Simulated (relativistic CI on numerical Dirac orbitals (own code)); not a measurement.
Radial Dirac CI calculation of Br V.

Command:

```sh
python run_levels.py task.json out
```

Input:

```
atom Br  Z=35  charge=4  electrons=31
nucleus A=79  rms_radius_fm=4.1629
hamiltonian dirac-coulomb  breit=on  qed=on  c_scale=1
orbitals kli  potential=per-configuration
slater_scale 1
correlation none
mixing on
grid step=0.0125 r_max=29.8
scf mixing=0.4 start=green max_iterations=56 tolerance=0.3 node_fill=0.05
configurations
  [Ar] 3d10 4s2 4p
  [Ar] 3d10 4s 4p2
  [Ar] 3d10 4s2 4d
  [Ar] 3d10 4p3
  [Ar] 3d10 4s 4p 4d
end
```

Output:

```
SCF 1: [Ar] 3d10 4s2 4p
 iter      energy (Ha)   residual   last orbital (Ha)
    1     -2576.848055   2.76e+00     -3.72307
    2     -2597.696817   1.05e+00     -2.69615
    3     -2600.724340   1.51e-01     -2.18876
SCF 2: [Ar] 3d10 4s 4p2
 iter      energy (Ha)   residual   last orbital (Ha)
    1     -2576.296350   2.77e+00     -3.72307
    2     -2597.196094   1.04e+00     -2.67972
    3     -2600.209704   1.50e-01     -2.16772
SCF 3: [Ar] 3d10 4s2 4d
 iter      energy (Ha)   residual   last orbital (Ha)
    1     -2576.014858   2.77e+00     -2.51378
    2     -2596.933099   1.04e+00     -1.69207
    3     -2599.929354   1.48e-01     -1.35732
SCF 4: [Ar] 3d10 4p3
 iter      energy (Ha)   residual   last orbital (Ha)
    1     -2575.599538   2.77e+00     -3.72307
    2     -2596.580348   1.04e+00     -2.66695
    3     -2599.586278   1.51e-01     -2.15339
SCF 5: [Ar] 3d10 4s 4p 4d
 iter      energy (Ha)   residual   last orbital (Ha)
    1     -2575.524010   2.77e+00     -2.51378
    2     -2596.472038   1.03e+00     -1.69589
    3     -2599.451073   1.46e-01     -1.36717
orbital energies (Ha): 3s -10.9162  3p1/2 -8.7134  3p3/2 -8.4690  3d3/2 -4.5730  3d5/2 -4.5358  4s -2.7530  4p1/2 -2.2191  4p3/2 -2.1888
configuration averages (Ha): Dirac-Coulomb, Breit, QED
  4s2 4p                       -2600.724340    1.291230    0.869734
  4s 4p2                       -2600.209704    1.291576    0.868835
  4s2 4d                       -2599.929354    1.290805    0.869793
  4p3                          -2599.586278    1.291910    0.867923
  4s 4p 4d                     -2599.451073    1.291245    0.868904
levels: no., configuration, term, J, E (cm-1), weight
   1 4s2 4p                 2P*  1/2              0.0  0.97
   2 4s2 4p                 2P*  3/2           6012.4  0.97
   3 4s 4p2                 4P   1/2          87845.4  1.00
   4 4s 4p2                 4P   3/2          90289.4  1.00
   5 4s 4p2                 4P   5/2          93712.7  0.99
   6 4s 4p2                 2D   3/2         124793.8  0.87
   7 4s 4p2                 2D   5/2         125446.9  0.86
   8 4s 4p2                 2S   1/2         156960.8  0.95
   9 4s 4p2                 2P   1/2         173590.3  0.96
  10 4s 4p2                 2P   3/2         177114.5  0.99
  11 4s2 4d                 2D   3/2         198199.8  0.86
  12 4s2 4d                 2D   5/2         198784.8  0.87
  13 4p3                    2D*  3/2         231731.7  0.61
  14 4p3                    2D*  5/2         232744.9  0.62
lowest total energy -2598.629130 Ha
end: converged
```

Against the reference input this run has: SCF tolerance 0.3. The reference run ends at -2598.806675 Ha with Breit and QED terms. The iteration limit was 56 against 150. This setting is bad on purpose; its numbers may not be properties of the ion.

With so few configurations and no correlation, terms lie too far apart (by 10 to 50 % or more near neutrality), their order can be wrong, and levels of other configurations are missing.
